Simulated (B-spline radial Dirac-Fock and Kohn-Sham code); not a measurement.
# U¹²⁺: scattering cross sections and density moments

System: uranium as U¹²⁺ in the configuration 1s2 2s2 2p6 3s2 3p6 3d10 4s2 4p6 4d10 4f14 5s2 5p6 5d10 6s2.

Level of theory: Dirac-Fock densities; a radial B-spline solver.

| Item | Value |
| --- | --- |
| Sum of ⟨r⟩ | 31.18 bohr |
| Sum of ⟨r²⟩ | 21.71 bohr² |
| Sum of ⟨1/r⟩ | 779.57 per bohr |
| Langevin diamagnetic susceptibility | -17.2 × 10⁻⁶ cm³/mol |
| Lamb shielding (α²/3)Σ⟨1/r⟩ | 13840 ppm |

Coherent scattering is the Thomson cross section weighted by f₀², without anomalous dispersion; incoherent scattering is Klein-Nishina weighted by S. The Lamb formula is the non-relativistic shielding expression. Electron correlation is left out.

```
hν (keV)  coherent (b)  incoherent (b)  incoherent per electron (b)
       1          4203          0.3398                      0.00425
       5          3269           4.966                       0.0621
  8.0478          2493           8.682                        0.109
      10          2110           10.87                        0.136
      50         300.9           29.14                        0.364
     200         29.63           29.43                        0.368
     500         5.510           22.37                        0.280
    1000         1.457           16.66                        0.208
```

Incoherent scattering overtakes coherent scattering between 200 and 500 keV.

Values without a named source are computed, but for edge energies of neutral atoms, which are taken from tables.
